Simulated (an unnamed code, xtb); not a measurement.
# CH2AlSiSn−: which of two structures lies lower

Structure a is a singlet given by its coordinates and structure b is a singlet given by its coordinates. Both are isolated ions in the gas phase, relaxed with BLYP-D3(BJ)/def2-SVPD.

a (Å):

```yaml
atoms:
  - { symbol: C, position_ang: [0.9459, 0.2136, -0.0357] }
  - { symbol: Al, position_ang: [0.4621, 1.5700, 1.2768] }
  - { symbol: Si, position_ang: [0.6880, 1.0946, -1.6191] }
  - { symbol: Sn, position_ang: [2.1658, 2.8926, -0.2099] }
  - { symbol: H, position_ang: [-0.7296, 1.4702, 2.3767] }
  - { symbol: H, position_ang: [1.3291, -0.8216, 0.0579] }
```

Close contacts (Å): C1–Al2 1.95, C1–Si3 1.83, Al2–Sn4 2.62, Si3–Sn4 2.72, C1–H6 1.11, Al2–H5 1.62.

b (Å):

```tsv
atom	x (Å)	y (Å)	z (Å)
C	0.3423	0.9573	1.1550
Al	0.7008	2.3895	-0.1467
Si	2.0084	1.8707	-2.0946
Sn	1.6737	-0.1950	-0.5245
H	-0.6702	0.5134	1.2498
H	0.8398	0.9507	2.1468
```

Close contacts (Å): C1–Al2 1.97, C1–Sn4 2.43, Al2–Si3 2.40, Al2–Sn4 2.79, Si3–Sn4 2.62, C1–H5 1.11, C1–H6 1.11.

Quicker runs give these differences E(b) − E(a): GFN2-xTB +60.4 kJ/mol; HF/STO-3G +50.0 kJ/mol (at GFN2-xTB geometries); r2SCAN-D4/def2-SVPD −2.6 kJ/mol (at GFN2-xTB geometries).

Question: Which of the two would you expect CCSD(T)/def2-SVPD + ΔMP2/def2-TZVPPD electronic energies to favour?

Answer: Structure b; the calculation gives E(b) − E(a) = −40.8 kJ/mol.

The same difference at several levels:

| level | geometry | E(b) − E(a) (kJ/mol) | departure from the last row (kJ/mol) | job, with rough time for the two |
| --- | --- | --- | --- | --- |
| GFN2-xTB | GFN2-xTB | +60.4 | +101.2 | optimisation |
| HF/STO-3G | GFN2-xTB | +50.0 | +90.8 | single point, 1.3 s |
| r2SCAN-D4/def2-SVPD | GFN2-xTB | −2.6 | +38.2 | single point, 6 s |
| BLYP-D3(BJ)/def2-SVPD | BLYP-D3(BJ)/def2-SVPD | −25.9 | +14.9 | optimisation, 38 s |
| HF/def2-SVPD | BLYP-D3(BJ)/def2-SVPD | +1.1 | +41.9 | part of the CCSD(T) run |
| MP2/def2-SVPD | BLYP-D3(BJ)/def2-SVPD | −46.6 | −5.8 | part of the CCSD(T) run |
| CCSD(T)/def2-SVPD | BLYP-D3(BJ)/def2-SVPD | −38.4 | +2.4 | single point |
| CCSD(T)/def2-SVPD + ΔMP2/def2-TZVPPD | BLYP-D3(BJ)/def2-SVPD | −40.8 |  | single point, 48 s |

GFN2-xTB, HF/STO-3G put the two in the other order. HF/def2-SVPD finds them nearly level. The largest departure from CCSD(T)/def2-SVPD + ΔMP2/def2-TZVPPD is that of GFN2-xTB, 101.2 kJ/mol. The last row adds to CCSD(T) the change of the MP2 difference between the two basis sets, here −2.4 kJ/mol.

With harmonic frequencies from BLYP-D3(BJ)/def2-SVPD (ideal gas, rigid rotor, one conformer each, 298.15 K, 1 atm): the zero-point term adds +10.8 kJ/mol; ΔH is −30.3 and ΔG −29.7 kJ/mol.

The T1 diagnostic of structure a is large, so the coupled-cluster value is less sure. The correlated steps freeze 15 core orbitals; the filled d shell of Sn is correlated, in a basis made for valence electrons. Atoms past krypton carry core potentials in the def2 sets, other sets are all-electron and non-relativistic, and no spin–orbit term is included. Mirror images aren't counted in ΔG. Run with the unnamed code, xtb 6.7.1; the last row on 2 threads of Arm Neoverse V2 on a shared host.
